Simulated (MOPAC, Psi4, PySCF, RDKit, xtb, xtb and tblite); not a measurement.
Two geometries of C4H10O, SMILES CCOCC, relaxed at GFN2-xTB with one dihedral held; other torsions can differ between them too.

Structure A

```
15

C      2.1840    -0.0329    -0.1410
C      1.0367    -0.9829     0.1997
O     -0.2417    -0.5273    -0.1742
C     -0.4167    -0.2884    -1.5549
C     -1.9018    -0.0945    -1.8205
H      2.3474     0.0184    -1.2146
H      1.9651     0.9654     0.2308
H      3.0960    -0.3902     0.3294
H      0.9717    -1.1175     1.2821
H      1.2317    -1.9640    -0.2658
H      0.1364     0.6096    -1.8657
H     -0.0352    -1.1453    -2.1334
H     -2.4506    -0.9858    -1.5294
H     -2.2717     0.7434    -1.2366
H     -2.0691     0.1018    -2.8761
```

Structure B

```
15

C     -2.0427     0.0468    -0.1253
C     -1.0496    -1.0367     0.2622
O      0.1920    -0.7465    -0.3342
C      1.1911    -1.6931    -0.0386
C      2.4779    -1.2779    -0.7329
H     -2.1477     0.0804    -1.2060
H     -1.6847     1.0138     0.2165
H     -3.0106    -0.1575     0.3238
H     -0.9382    -1.0803     1.3586
H     -1.4071    -2.0235    -0.0766
H      0.8750    -2.6921    -0.3826
H      1.3445    -1.7485     1.0521
H      2.7838    -0.2954    -0.3848
H      2.3178    -1.2288    -1.8063
H      3.2646    -1.9961    -0.5193
```

Question: Which is lower in energy at the level Psi4 with PBE0-D3(BJ)/def2-TZVP // GFN2-xTB, and by how much?

Answer: B is lower, by 6.86 kJ/mol (dihedral C1–C2–O3–C4: 60° in A, 180° in B).

E(B) − E(A) in kJ/mol at the other levels, on the same two geometries: GFN2-xTB (xtb and tblite) -0.73; MMFF94 // GFN2-xTB (RDKit) -8.93; PBE0/def2-TZVP // GFN2-xTB (Psi4) -7.93; PBE/def2-TZVP // GFN2-xTB (Psi4) -7.86; PBE-D3(BJ)/def2-TZVP // GFN2-xTB (Psi4) -6.64; UFF // GFN2-xTB (RDKit) -17.77; PM6, restricted, heats of formation // GFN2-xTB (MOPAC) 8.42; PM7, restricted, heats of formation // GFN2-xTB (MOPAC) 4.34; GFN1-xTB // GFN2-xTB (xtb) 1.11; restricted B3LYP/6-31G*, spherical d // GFN2-xTB (PySCF) -7.47; restricted B3LYP/6-311+G**, spherical d, density fitting // GFN2-xTB (PySCF) -8.33; restricted Hartree-Fock/6-31G*, spherical d // GFN2-xTB (PySCF) -8.97; restricted BP86/6-31G*, spherical d // GFN2-xTB (PySCF) -6.83.
